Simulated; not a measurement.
All-electron atom: the lithium ion Li2+ in 2p1 (not the ground configuration).

Method: scalar-relativistic Kohn-Sham, PBEsol, spin-polarised, spherical densities, finite nucleus; open shells are filled with parallel spins first; Fermi nuclear charge, rms radius 2.444 fm; computed with a radial shooting solver on a logarithmic mesh with Libxc functionals.

Energy parts (hartree):
total: -1.11655
kinetic: 1.10933
electron-nucleus: -2.23427
Hartree: 0.27101
exchange-correlation: -0.26261

Orbitals (lengths in bohr, moments of r in powers of bohr; <r^-3> diverges for s and p1/2):
| orbital | occ. | eigenvalue (hartree) | <r^-3> | <r^4> |
|---|---|---|---|---|
| 2p up | 1 | -0.92353 | 1.090 | 21.39 |

The highest occupied level is 2p up at -25.131 eV. The density falls to 0.001 e/bohr^3 at r = 2.96 bohr. Spin moment in Bohr magnetons: 1. The electron density at the nucleus is 1.614e-12 e/bohr^3 (large components only). Summed over all electrons, <r^2> = 3.373 bohr^2, which gives a Langevin (diamagnetic) susceptibility term of -2.67 x 10^-6 cm^3/mol.

Time and hardware: the calculation behind this took 0.03 s (wall time) on one thread (processor not recorded).
